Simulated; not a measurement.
# One elementary step

Start structure (CH₅ClOSi, closed shell), relaxed at PBE0-D4/def2-TZVP:

```
9
angstrom
Si 0.2337 0.2214 0.5288
O 1.2467 -1.0596 0.6412
C -0.6242 0.1093 -1.1001
H 0.1050 0.1456 -1.9133
H 0.9627 1.4986 0.7209
Cl -1.1508 0.1592 2.0598
H 1.7304 -1.1842 1.4590
H -1.3245 0.9380 -1.2231
H -1.1792 -0.8283 -1.1733
```

The step: CH₅ClOSi ([CH3][SiH]([OH])[Cl]) → CH₃ClSi ([CH2][SiH][Cl]) + H₂O (still joined by a long Si–O bond); bonds formed: O2–H4; bonds broken: C3–H4; bonds weakened to dative contacts: Si1–O2. Computed with an electronic-structure code (basis: def2-TZVPP and def2-QZVPP); correlated methods freeze the cores. Extrapolation: Hartree–Fock as exp(−7.88 √X), correlation as X^−2.97. Energies below are by CCSD(T) at an estimated basis limit (MP2 extrapolated from triple and quadruple zeta, plus CCSD(T) − MP2 in triple zeta).

(1) What are the electronic barrier and the energy of the step, from the start structure to the end structure? (To be estimated.)

T1 diagnostic: at most 0.013.

Answers

(1) The calculation gives: Barrier 326.8 kJ/mol; step energy 316.9 kJ/mol (uphill); reverse barrier, their difference, 9.9 kJ/mol. Barrier and step energy count from the start structure, the reverse barrier from the end structure.

The saddle point: One imaginary mode of 374i cm⁻¹.
```json
{"pair": "O2–H4", "start (Å)": "3.05", "saddle (Å)": "1.05", "end (Å)": "0.97"}
{"pair": "Si1–O2", "start (Å)": "1.64", "saddle (Å)": "1.91", "end (Å)": "2.08"}
{"pair": "C3–H4", "start (Å)": "1.09", "saddle (Å)": "1.93", "end (Å)": "2.64"}
```

Zero-point energy (harmonic, PBE0-D4): ZPE is 161.6 kJ/mol at the start and 150.6 kJ/mol at the saddle, so the barrier goes from 326.8 to 315.8 kJ/mol.

First-order rate constant out of the start structure at 698 K by transition-state theory, with harmonic vibrational free energies alone and no tunnelling: ΔA‡ = 320.3 kJ/mol, so k = (kB T/h) exp(−ΔA‡/kB T) ≈ 10^-11 s⁻¹ (an order of magnitude at best: rotation, the number of equivalent paths and anharmonicity are left out).

Labels in which every atom is bracketed show which atoms are joined, not bond orders.

For scale, one of the runs: CCSD(T)/def2-TZVPP, 216 basis functions, launched by `dft run in.yaml --threads 4 --pin off --events-out ev --progress --plain --max-ram 9574MiB`. The run took 59 s on 4 CPU threads of an Arm Neoverse V2 (shared host), with 3.1 GiB of host memory at its peak.
